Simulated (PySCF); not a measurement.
## What settings do to a single point of Ce(CH3)4

The sound run of Ce(CH3)4 (singlet) uses PySCF 2.14.0, RKS TPSS, Ce lcecp-2-SVP with ECP46, C def2-SVP, H def2-SVP; non-relativistic Hamiltonian with scalar-relativistic core potentials where named; density fitting; no spin-orbit coupling, grid (50, 194), threshold 1e-8 Eh and 55 cycles, at the relaxed geometry:

```xyz
17

Ce    0.0000    0.0000    0.0089
C     1.4312    1.3326    1.3971
H     1.3097    2.4177    1.1889
H     1.2141    1.1802    2.4767
H     2.5041    1.0876    1.2412
C    -1.4312   -1.3326    1.3971
H    -1.3097   -2.4177    1.1889
H    -1.2141   -1.1802    2.4767
H    -2.5041   -1.0876    1.2412
C     1.3283   -1.4338   -1.3812
H     1.1263   -1.2530   -2.4594
H     2.4174   -1.2783   -1.2222
H     1.1193   -2.5081   -1.1858
C    -1.3283    1.4338   -1.3812
H    -1.1263    1.2530   -2.4594
H    -2.4174    1.2783   -1.2222
H    -1.1193    2.5081   -1.1858
```

There Ce1 has a Mulliken charge of 1.33 e and the dipole about the centre of mass is 0.00 D. Each run below changes one thing and starts from free metal ions and neutral atoms unless it says otherwise; with 55 cycles, smearing, a level shift and second-order steps follow where DIIS fails, and their cycles count. Energy shifts count from the sound run. On f atoms grids over 110 angular points are at least (60, 302).

```json
{"change": "grid (10, 14)", "outcome": "converged", "cycles": "10", "energy shift (eV)": "-21.86", "largest force component (eV/Å)": "21.72", "charge on Ce1 (e)": "0.87", "dipole about the centre of mass (D)": "0.00"}
{"change": "start from a density of up to 30 smeared cycles (not counted)", "outcome": "converged", "cycles": "7", "energy shift (eV)": "0.0000", "largest force component (eV/Å)": "0.01", "charge on Ce1 (e)": "1.33", "dipole about the centre of mass (D)": "0.00"}
{"change": "charge changed by +5, spin kept, limit 77 cycles", "outcome": "refused", "cycles": "–", "energy shift (eV)": "–", "largest force component (eV/Å)": "–", "charge on Ce1 (e)": "–", "dipole about the centre of mass (D)": "–"}
```

Question: How does the run with this change end: all coordinates × 1.05?

Answer: outcome converged, cycles 9, energy shift (eV) 0.82, largest force component (eV/Å) 1.48, charge on Ce1 (e) 1.36, dipole about the centre of mass (D) 0.00.

Unsound on purpose, so not properties of the compound: grid (10, 14).

Forces carry noise of the integration grid, about 0.01 to 0.03 eV/Å.

No frequency check is given that shows the relaxed geometry to be a minimum.

Timing: 5 of the runs behind this (PySCF; inputs of 17 atoms) took 4.6 s to 4.2 min of wall time each (median 10 s), on 4 threads of Arm Neoverse V1. The hosts were shared with other jobs.
